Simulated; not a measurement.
Reactions of AlFH2S (`[F][AlH][SH]`).

Gas-phase electronic energies from the program, PBE0-D4/def2-TZVP geometries. CCSD(T)/CBS adds triple-zeta CCSD(T) − MP2 to the extrapolated MP2 energy (def2 sets, frozen cores). This one scheme is used for every species. Double bonds are as drawn, so ΔE can hold a change between cis and trans. def2 core potentials past Kr. For Br, Ga, I, Se outer-core shells are correlated without core-valence functions, which leaves a few kJ/mol of doubt a bond. Scalar relativity is left out up to krypton. Each species was taken in one conformer, which may not be the lowest. Close contacts that the SMILES don't draw, and that count in the energies: Ga···O 2.24 Å in `O[SiH2][CH2][GaH2]`; Ga···S 2.62 Å in `S[CH2][GaH2]`.

```
                                                                  reaction  MP2/CBS(def2) (kJ/mol)  CCSD(T)/CBS(def2) (kJ/mol)
  `[F][AlH][SH]` + `FCNC[SiH3]` → `[SiH3]C[NH][AlH][SH]` + difluoromethane                     134                         129
              `[F][AlH][SH]` + `C/N=C/[SeH]` → `[F][AlH][SeH]` + `C/N=C/S`                      -8                          -8
              `[F][AlH][SH]` + `C[SiH2]SP` → `[F][AlH][PH2]` + `C[SiH2]SS`                     122                         116
                `[F][AlH][SH]` + `NB(O)NCF` → `FC[NH][AlH][SH]` + `NB(O)F`                      47                          44
          `[F][AlH][SH]` + `N/C=C1/CO1` → `[NH2][Al]([F])[SH]` + `C=C1CO1`                    -164                        -160
               `[F][AlH][SH]` + `FCBr` → `[SH][AlH][Br]` + difluoromethane                      22                          18
            `[F][AlH][SH]` + `F/C=C(/F)I` → `[F][Al]([F])[SH]` + `C=C(F)I`                    -300                        -286
           `[F][AlH][SH]` + `C=NC(C)(O)F` → `C=[N][AlH][SH]` + `CC(O)(F)F`                     116                         111
`[F][AlH][SH]` + `O[SiH2][CH2][GaH2]` → `O[SiH2][AlH][F]` + `S[CH2][GaH2]`                     224                         214
                   `[F][AlH][SH]` + `O=CC#CF` → `O=[CH][AlH][F]` + `FC#CS`                     183                         178
```

Largest T1 diagnostic: 0.015, for `O=CC#CF`.

Wall-clock times of runs on species here (5 to 13 atoms): PBE0-D4/def2-TZVP relaxation (30 runs), 2.4 to 80 s each on 2 to 4 threads, plus one NVIDIA H100 GPU for one of the runs; PBE0-D4/def2-TZVP vibrational analysis (27 runs), 7 s to 6.8 min each on 2 to 4 threads, plus one NVIDIA H100 GPU for one of the runs. They ran on various AMD EPYC, Arm Neoverse and Intel Xeon processors (where recorded). Some hosts and some GPUs were shared with other jobs. The program was a development build.
